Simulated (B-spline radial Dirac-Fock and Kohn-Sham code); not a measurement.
ΔSCF core binding energies without Breit or QED terms, calculated with an atomic code on a B-spline grid.

A sound run for bohrium as Bh⁷⁺, [Rn] 5f14 (predicted ground configuration): The ground state converged in 10 iterations, with total energy -41760.26668 Ha, virial ratio 1.73566 and highest orbital energy -128.48 eV. ΔSCF binding energies: K (1s) 170207.6 eV, L3 (2p3/2) 24645.9 eV, M5 (3d5/2) 5545.1 eV.

A second run, with one unsound setting: The ground state converged in 10 iterations, with total energy -41759.00391 Ha, virial ratio 1.73583 and highest orbital energy -128.57 eV. ΔSCF binding energies: K (1s) 170205.7 eV, L3 (2p3/2) 24646.2 eV, M5 (3d5/2) 5544.9 eV.

```
iter   energy (Ha)        error
   1   -41726.02435849  7.16e+00
   2   -41749.31782835  1.01e+00
   3   -41758.46551888  2.38e-01
   4   -41758.95009039  8.51e-02
   5   -41758.99885217  2.28e-02
   6   -41759.00325692  7.81e-03
   7   -41759.00389364  9.70e-04
   8   -41759.00390730  2.25e-04
   9   -41759.00390775  3.99e-06
  10   -41759.00390775  6.05e-07
```

**Question.** Which fault fits the second run best?
A. too few quadrature points
B. tolerance below the noise
C. overfilled shell
D. damping too heavy

**Answer.** A. The input had points = 2: points is too small to integrate the splines.
